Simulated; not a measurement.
```yaml
crystal:
  periodic: [false, false, false]
  atoms:
    - {symbol: Li, position_ang: [-0.957110, -1.204587, -4.007458]}
    - {symbol: I, position_ang: [-1.639551, -1.820944, -1.369405]}
    - {symbol: Li, position_ang: [-1.096585, -1.269106, 1.316238]}
    - {symbol: I, position_ang: [-1.818924, -1.097383, 3.974142]}
    - {symbol: I, position_ang: [-1.739936, 1.382961, -4.250324]}
    - {symbol: Li, position_ang: [-1.634910, 0.926198, -1.593983]}
    - {symbol: I, position_ang: [-1.283045, 1.629781, 1.180810]}
    - {symbol: Li, position_ang: [-0.931738, 1.491013, 4.102461]}
    - {symbol: I, position_ang: [1.814023, -1.097148, -3.981909]}
    - {symbol: Li, position_ang: [1.099909, -1.308926, -1.318210]}
    - {symbol: I, position_ang: [1.639642, -1.819264, 1.377819]}
    - {symbol: Li, position_ang: [0.948216, -1.211781, 4.020872]}
    - {symbol: Li, position_ang: [0.920487, 1.500815, -4.107687]}
    - {symbol: I, position_ang: [1.314965, 1.593576, -1.207513]}
    - {symbol: Li, position_ang: [1.635234, 0.926813, 1.602378]}
    - {symbol: I, position_ang: [1.729310, 1.377983, 4.261769]}
basis:
  gaussian: {orbitals: def2-TZVP, initial_orbitals: start.molden}
total_charge: 1
magnetization: {spin_polarized: true, initial_magnetization: 1}
hamiltonian: {xc: pbe0, dispersion: d4}
scf: {omitted_lower_state_checks: [starts]}
output: {orbitals: {seedname: orbitals}}
```

The file start.molden holds the orbitals of an earlier run on this structure, at another level or in another basis.

```sh
$ dft run in.yaml --threads 4 --pin off --events-out ev --progress --plain --max-ram 6963MiB
```

Q: Does this run fit into the memory that it is given?

A: No. It has 512 basis functions, and the program plans for 13 GiB where 7 GiB are given.

The PBE0-D4/def2-TZVP single point behind this (16 atoms in its input) lasted 20 s of wall time on 4 threads of Arm Neoverse V2. The host was shared, so the time is rough. The program was a development build.
